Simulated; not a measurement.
An input meant for AlMe2Br (C2H6AlBr) (charge 0, singlet).

```yaml
crystal:
  periodic: [false, false, false]
  atoms:
    - {symbol: Al, position_ang: [-0.312785, -0.533427, 0.000169]}
    - {symbol: C, position_ang: [1.632147, -0.624115, -0.001933]}
    - {symbol: H, position_ang: [2.039392, -0.197096, 0.931015]}
    - {symbol: H, position_ang: [2.053515, -0.026364, -0.828229]}
    - {symbol: H, position_ang: [2.011171, -1.652895, -0.094903]}
    - {symbol: C, position_ang: [-1.341062, 1.119940, 0.004052]}
    - {symbol: H, position_ang: [-1.187381, 1.670736, -0.940277]}
    - {symbol: H, position_ang: [-1.007945, 1.790884, 0.814173]}
    - {symbol: H, position_ang: [-2.421820, 0.949688, 0.121141]}
    - {symbol: Br, position_ang: [-1.465221, -2.497352, -0.005209]}
basis:
  gaussian: {orbitals: def2-SVP}
hamiltonian: {xc: {name: M06-2X}}
scf: {omitted_lower_state_checks: [starts]}
```

```sh
$ dft run in.yaml --threads 4 --pin off --events-out ev --progress --plain --max-ram 3916MiB
```

Shortened log:

```
Error: YAML parse error: error: line 16 column 19: hamiltonian.xc: no functional is named "M06-2X"; the names, which are not case-sensitive, are SVWN5, SPW92, PBE, PBE0, PBEsol, revPBE, revPBE0, RPBE, rPW86-PBE, HSE06, wPBEh, LC-wPBE, HISS, HF, BLYP, B3LYP, B3LYP5, BHLYP, CAM-B3LYP, r2SCAN, r2SCANh, r2SCAN0, r2SCAN50, B97, wB97, wB97X, wB97X-V, B97M-V, wB97M-V, B2PLYP, B2GP-PLYP, PBE0-DH, PBE-QIDH
14 | basis:
15 |   gaussian: {orbitals: def2-SVP}
16 | hamiltonian: {xc: {name: M06-2X}}
17 | scf: {omitted_lower_state_checks: [starts]}
```

In this input the method's name isn't one that the program takes here. The program refused the input.

Cost: the run behind this (10 atoms in its input) lasted 0.05 s of wall time on 4 threads of Intel Xeon Platinum 8488C. The host was shared, and the program was a development build.
